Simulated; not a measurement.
Reaction (formal exchange of groups at the Si–C bond): `C[SiH](S)CF` + `OCc1ccccc1` → `C[SiH](S)CO` + `FCc1ccccc1`

Program: an electronic-structure code. Geometries: PBE0-D4/def2-TZVP. ΔE: electronic, gas phase. CCSD(T)/CBS adds triple-zeta CCSD(T) − MP2 to the extrapolated MP2 energy (def2 sets, frozen cores). Each species was taken in one conformer, which may not be the lowest.

| level | ΔE (eV) |
| --- | --- |
| MP2/def2-TZVPP | -0.03 |
| HF/CBS(def2) | 0.02 |

Question: What does CCSD(T)/CBS give? (An estimate is asked.)

Answer: The calculation gave: -0.03 eV. The listed levels differ from it by 0.00, 0.05 eV.

Largest T1 diagnostic among the species: 0.011.

In def2-TZVPP, CCSD(T) changes the Hartree–Fock value by −0.04 eV (the triples alone add −0.01 eV) and MP2 changes it by −0.04 eV.

CCSD(T)/CBS has its own doubt, a few kJ/mol and more with outer-core shells, so smaller differences from it don't rank the levels.

Wall-clock times of runs on species here: PBE0-D4/def2-TZVP vibrational analysis (3 runs), 3.5 to 10 min each. They ran on 2 to 4 threads of various AMD EPYC and Arm Neoverse processors, plus one NVIDIA H100 GPU for one of the runs. Shared hosts and GPUs; development build.
